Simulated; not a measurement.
Program: an electronic-structure code.

input.yaml

```yaml
crystal:
  periodic: [false, false, false]
  atoms:
    - { symbol: B, position_ang: [-0.004464, -0.155236, 0.212204] }
    - { symbol: C, position_ang: [0.004584, 0.35398, 1.727721] }
    - { symbol: H, position_ang: [-0.876016, 0.038027, 2.318508] }
    - { symbol: H, position_ang: [0.912176, 0.062786, 2.284455] }
    - { symbol: H, position_ang: [-0.018867, 1.461031, 1.726407] }
    - { symbol: C, position_ang: [1.34568, 0.001507, -0.628357] }
    - { symbol: H, position_ang: [1.350697, -0.553917, -1.584977] }
    - { symbol: H, position_ang: [1.4687, 1.067745, -0.9008] }
    - { symbol: H, position_ang: [2.250395, -0.282906, -0.063783] }
    - { symbol: C, position_ang: [-1.389461, -0.049847, -0.590768] }
    - { symbol: H, position_ang: [-2.278523, -0.362701, -0.011323] }
    - { symbol: H, position_ang: [-1.561577, 1.0133, -0.848586] }
    - { symbol: H, position_ang: [-1.400783, -0.593666, -1.554424] }
    - { symbol: O, position_ang: [0.054192, -2.089789, 0.538544] }
    - { symbol: H, position_ang: [-0.082819, -2.494732, -0.333911] }
    - { symbol: H, position_ang: [-0.764814, -2.282084, 1.024289] }
basis:
  gaussian: { orbitals: cc-pVDZ }
hamiltonian:
  xc: b3lyp
neb:
  order_check: false
  images: 0
  f_tol: 0.03
  max_iterations: 8
  optimiser: fire
  climbing: true
  final_atoms:
    - { symbol: B, position_ang: [-0.22945773, -0.28832814, -1.07403658] }
    - { symbol: C, position_ang: [0.30033737, -0.43490212, 3.88923194] }
    - { symbol: H, position_ang: [-0.33997383, -1.22416613, 4.31153303] }
    - { symbol: H, position_ang: [1.34599077, -0.62572198, 4.17461698] }
    - { symbol: H, position_ang: [-0.01306982, 0.54127187, 4.28992816] }
    - { symbol: C, position_ang: [1.25397693, -0.01615318, -1.53512662] }
    - { symbol: H, position_ang: [1.99148796, -0.17399367, -0.73209365] }
    - { symbol: H, position_ang: [1.53684817, -0.63556996, -2.40491052] }
    - { symbol: H, position_ang: [1.34745319, 1.03370195, -1.87461681] }
    - { symbol: C, position_ang: [-1.42979516, -0.37076505, -2.10388746] }
    - { symbol: H, position_ang: [-2.43096807, -0.42820857, -1.64122034] }
    - { symbol: H, position_ang: [-1.42416946, 0.49161989, -2.79491301] }
    - { symbol: H, position_ang: [-1.30933033, -1.26540023, -2.74447934] }
    - { symbol: O, position_ang: [-0.43621113, -0.44858118, 0.27204466] }
    - { symbol: H, position_ang: [-1.36864294, -0.59076343, 0.49062085] }
    - { symbol: H, position_ang: [0.2146241, -0.43054207, 2.79250769] }
  initial_path:
    images:
      - { positions_ang: [[-0.004464, -0.155236, 0.212204], [0.004584, 0.35398, 1.727721], [-0.876016, 0.038027, 2.318508], [0.912176, 0.062786, 2.284455], [-0.018867, 1.461031, 1.726407], [1.34568, 0.001507, -0.628357], [1.350697, -0.553917, -1.584977], [1.4687, 1.067745, -0.9008], [2.250395, -0.282906, -0.063783], [-1.389461, -0.049847, -0.590768], [-2.278523, -0.362701, -0.011323], [-1.561577, 1.0133, -0.848586], [-1.400783, -0.593666, -1.554424], [0.054192, -2.089789, 0.538544], [-0.082819, -2.494732, -0.333911], [-0.764814, -2.282084, 1.024289]] }
      - { positions_ang: [[-0.00340276, -0.10541203, 0.13860867], [0.00153109, 0.2527872, 1.79868273], [-0.91838684, -0.05911378, 2.31844755], [0.86351618, -0.17333395, 2.30050923], [0.06119867, 1.33475015, 1.91157515], [1.35900315, -0.00610183, -0.68761227], [1.47417674, -0.72600849, -1.37185251], [1.39516052, 0.86435426, -1.19985389], [2.21738164, -0.00935286, -0.11881927], [-1.38814295, -0.04532912, -0.66397035], [-2.16604887, -0.56274035, -0.19265563], [-1.70602659, 0.95838684, -0.74284896], [-1.32793538, -0.40105371, -1.67007443], [-0.03473012, -1.9260681, 0.55115721], [-0.25913003, -2.38804345, -0.27290797], [-0.55906446, -1.87422279, 1.21681373]] }
      - { positions_ang: [[-0.00234151, -0.05558806, 0.06501333], [-0.00152181, 0.15159441, 1.86964445], [-0.96075768, -0.15625456, 2.3183871], [0.81485637, -0.40945391, 2.31656346], [0.14126433, 1.20846931, 2.0967433], [1.3723263, -0.01371066, -0.74686755], [1.59765648, -0.89809997, -1.15872802], [1.32162103, 0.66096353, -1.49890777], [2.18436827, 0.26420027, -0.17385554], [-1.38682489, -0.04081123, -0.73717271], [-2.05357473, -0.7627797, -0.37398826], [-1.85047618, 0.90347367, -0.63711192], [-1.25508776, -0.20844142, -1.78572486], [-0.12365223, -1.76234721, 0.56377043], [-0.43544107, -2.28135489, -0.21190493], [-0.35331491, -1.46636158, 1.40933846]] }
      - { positions_ang: [[-0.00128027, -0.00576409, -0.008582], [-0.00457472, 0.05040161, 1.94060618], [-1.00312853, -0.25339533, 2.31832666], [0.76619655, -0.64557386, 2.3326177], [0.22133, 1.08218846, 2.28191146], [1.38564944, -0.02131949, -0.80612282], [1.72113622, -1.07019146, -0.94560353], [1.24808155, 0.45757279, -1.79796166], [2.15135491, 0.53775341, -0.22889181], [-1.38550684, -0.03629335, -0.81037506], [-1.9411006, -0.96281905, -0.55532089], [-1.99492577, 0.84856051, -0.53137487], [-1.18224013, -0.01582913, -1.90137528], [-0.21257435, -1.59862631, 0.57638364], [-0.6117521, -2.17466634, -0.1509019], [-0.14756537, -1.05850038, 1.60186319]] }
      - { positions_ang: [[-0.07733942, -0.0999521, -0.36373353], [0.09706264, -0.1113663, 2.5901481], [-0.78207696, -0.5769856, 2.98272878], [0.95946129, -0.63895657, 2.94661746], [0.14319672, 0.90188293, 2.95125036], [1.34175861, -0.01959739, -1.04912409], [1.81125346, -0.77145886, -0.87443357], [1.34433709, 0.09319187, -2.00027795], [1.88338767, 0.70306959, -0.77746681], [-1.40026961, -0.14778392, -1.24154586], [-2.10438975, -0.78461556, -0.91728737], [-1.80467366, 0.7295803, -1.28588759], [-1.22460353, -0.43235283, -2.18240997], [-0.28711994, -1.21527793, 0.47493732], [-0.86404905, -1.6466987, 0.06293902], [-0.02683554, -0.84918094, 1.99874469]] }
      - { positions_ang: [[-0.15339858, -0.19414012, -0.71888505], [0.19870001, -0.27313421, 3.23969002], [-0.56102539, -0.90057586, 3.64713091], [1.15272603, -0.63233928, 3.56061722], [0.06506345, 0.7215774, 3.62058926], [1.29786777, -0.01787529, -1.29212535], [1.90137071, -0.47272626, -0.80326361], [1.44059263, -0.27118904, -2.20259423], [1.61542043, 0.86838577, -1.32604181], [-1.41503239, -0.25927449, -1.67271666], [-2.26767891, -0.60641207, -1.27925385], [-1.61442156, 0.61060009, -2.0404003], [-1.26696693, -0.84887653, -2.46344465], [-0.36166554, -0.83192955, 0.37349099], [-1.116346, -1.11873107, 0.27677993], [0.09389428, -0.6398615, 2.39562619]] }
      - { positions_ang: [[-0.22945773, -0.28832814, -1.07403658], [0.30033737, -0.43490212, 3.88923194], [-0.33997383, -1.22416613, 4.31153303], [1.34599077, -0.62572198, 4.17461698], [-0.01306982, 0.54127187, 4.28992816], [1.25397693, -0.01615318, -1.53512662], [1.99148796, -0.17399367, -0.73209365], [1.53684817, -0.63556996, -2.40491052], [1.34745319, 1.03370195, -1.87461681], [-1.42979516, -0.37076505, -2.10388746], [-2.43096807, -0.42820857, -1.64122034], [-1.42416946, 0.49161989, -2.79491301], [-1.30933033, -1.26540023, -2.74447934], [-0.43621113, -0.44858118, 0.27204466], [-1.36864294, -0.59076343, 0.49062085], [0.2146241, -0.43054207, 2.79250769]] }
```

Run as:

```bash
$ dft run input.yaml --threads 4 --pin off --max-ram 5120MiB --backend cpu --events-out ev --progress --plain --runs-dir out
```

Task: Does this input run?

Result: The program refused the input.

```
Error: 2 input errors — fix all and re-run
  1. invalid value for `neb.images`: must be ≥ 1; got 0
  2. invalid value for `neb.initial_path`: its number of entries is 7 where neb.images is 0 — a listed band holds both endpoints and every movable image in path order, neb.images + 2 = 2 entries, and is never re-spaced: set neb.images to 5, or list 2 entries
```

The B3LYP/cc-pVDZ path search behind this (16 atoms in its input) lasted 0.03 s of wall time on 4 threads of Arm Neoverse V2. The host was shared, so the time is rough. The program was a development build.
